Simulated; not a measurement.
The numbers below are computed, except where a source is named.
Species: the samarium ion Sm26+. Configuration: [Ar] 3d10 4p6 5s2 (not the ground configuration).

Code: a radial shooting solver on a logarithmic mesh with Libxc functionals. Model: scalar-relativistic Kohn-Sham, Wu-Cohen GGA, spin-polarised, spherical densities, finite nucleus; Fermi nuclear charge, rms radius 5.0819 fm.

Energy parts (Ry):
| part | energy |
|---|---|
| total | -20146.2234 |
| kinetic | 21578.1597 |
| electron-nucleus | -46628.3107 |
| Hartree | 5304.6888 |
| exchange-correlation | -400.7613 |

Orbitals (lengths in bohr, moments of r in powers of bohr):
| orbital | occ. | eigenvalue (Ry) | <r^4> | <1/r> |
|---|---|---|---|---|
| 1s | 2 | -3496.472 | 1.318e-06 | 68.79 |
| 2s | 2 | -626.6487 | 0.0002111 | 15.94 |
| 2p | 6 | -566.3751 | 0.0001563 | 14.96 |
| 3s | 2 | -186.0284 | 0.007923 | 5.894 |
| 3p | 6 | -167.1600 | 0.008162 | 5.565 |
| 3d | 10 | -142.0340 | 0.006360 | 5.290 |
| 4p | 6 | -72.98612 | 0.1528 | 2.601 |
| 5s | 2 | -43.86774 | 1.196 | 1.556 |

The highest occupied level is 5s at -596.85 eV. Summed over all electrons, <r^2> = 5.124 bohr^2, which gives a Langevin (diamagnetic) susceptibility term of -4.06 x 10^-6 cm^3/mol. The density falls to 0.001 e/bohr^3 at r = 1.78 bohr. The electron density at the nucleus is 5.549e+05 e/bohr^3 (large components only).

Run time: the run behind this needed 0.16 s of wall time on one thread (processor not recorded).
